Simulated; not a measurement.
Consider the substitution at a C–B bond: `O=CB(O)[SiH3]` + `C#CCO` → `C#CCOC=O` + `OB[SiH3]`.

Program: an electronic-structure code. Geometries: PBE0-D4/def2-TZVP. ΔE: electronic, gas phase. CBS: MP2 limit from def2 TZ/QZ plus the TZ coupled-cluster correction, frozen cores. This one scheme is used for every species. Functionals use def2-TZVPP. B3LYP here is the variant with VWN-RPA as its local correlation; programs differ in this. Each species was taken in one conformer, which may not be the lowest.

```csv
level,ΔE (kJ/mol)
ωB97X-V,-40.4
PBE0,-38.5
B3LYP,-39.9
MP2/def2-TZVPP,-38.9
CCSD/def2-TZVPP,-34.2
CCSD(T)/def2-TZVPP,-35.0
HF/CBS(def2),-46.0
MP2/CBS(def2),-35.5
```

(1) What does CCSD(T)/CBS give? (Best estimate.)

Largest T1 diagnostic among the species: 0.016.

## Answers

(1) The calculation gave: -31.6 kJ/mol. The listed levels differ from it by -8.8, -6.9, -8.3, -7.3, -2.6, -3.4, -14.4, -3.9 kJ/mol.

In def2-TZVPP, CCSD(T) changes the Hartree–Fock value by +10.9 kJ/mol (the triples alone add −0.7 kJ/mol) and MP2 changes it by +7.0 kJ/mol.

CCSD(T)/CBS has its own doubt, a few kJ/mol and more with outer-core shells, so smaller differences from it don't rank the levels.

Wall-clock times of runs on species here (8 to 10 atoms): PBE0-D4/def2-TZVPP single point (4 runs), 1.2 to 3.2 s each; PBE0-D4/def2-TZVP vibrational analysis (3 runs), 42 s to 3 min each. They ran on 2 to 4 threads of AMD EPYC 7R13 or Arm Neoverse V1 (where recorded). Some hosts were shared, so the times are rough. The program was a development build.
